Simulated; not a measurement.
Reactions of C2H7ClO2Si, SMILES `CO[Si](C)(O)Cl`.

Program: an electronic-structure code. Geometries: PBE0-D4/def2-TZVP. ΔE: electronic, gas phase. CBS: MP2 limit from def2 TZ/QZ plus the TZ coupled-cluster correction, frozen cores. This one scheme is used for every species. DFT in def2-TZVPP. B3LYP here is the variant with VWN-RPA as its local correlation; programs differ in this. No spin–orbit coupling; open shells (•) take unrestricted orbitals. For Br, Ge outer-core shells are correlated without core-valence functions, which leaves a few kJ/mol of doubt a bond. Scalar relativity is left out up to krypton. Each species was taken in one conformer, which may not be the lowest.

```tsv
reaction	PBE0-D4 (kJ/mol)	PBE-D4 (kJ/mol)	B3LYP-D4 (kJ/mol)
`CO[Si](C)(O)Cl` + `C=C(F)Br` → `CO[Si](O)(Cl)Br` + `C=C(C)F`	-124	-115	-122
`CO[Si](C)(O)Cl` + `SBCl` → `CO[SiH](C)O` + `SB(Cl)Cl`	46	41	48
`CO[Si](C)(O)Cl` → `[CH3]`• + `CO[Si](O)Cl`•	410	404	402
`CO[Si](C)(O)Cl` + `[NH]1[SiH2][GeH2]1` → `CO[SiH](C)Cl` + `O[SiH]1[NH][GeH2]1`	13	10	12
`CO[Si](C)(O)Cl` + `[SiH3]N[SiH2]Cl` → `CO[SiH](O)Cl` + `CN([SiH3])[SiH2]Cl`	95	93	92
`CO[Si](C)(O)Cl` + `C=C` → `C=C[Si](O)(Cl)OC` + CH₄	-6	-7	-8
`CO[Si](C)(O)Cl` + H–F → `CO[Si](C)(O)F` + HCl	-40	-39	-49
```

**Question.** Give the CCSD(T)/CBS values in the same order. (Best estimate.)

**Answer.** The calculation gave: -128, 49, 426, 12, 95, -6, -46 kJ/mol.

Largest T1 diagnostic: 0.013, for `CO[Si](O)Cl`•.

Wall-clock times of runs on species here (2 to 14 atoms): PBE-D4/def2-TZVPP single point (21 runs), 0.2 to 15 s each on 2 to 4 threads, plus one NVIDIA H100 GPU for 5 of the runs; PBE0-D4/def2-TZVP vibrational analysis (12 runs), 1.2 s to 1.9 min each on 2 to 4 threads. They ran on various AMD EPYC and Arm Neoverse processors (where recorded). Some hosts and some GPUs were shared, so the times are rough. The program was a development build.
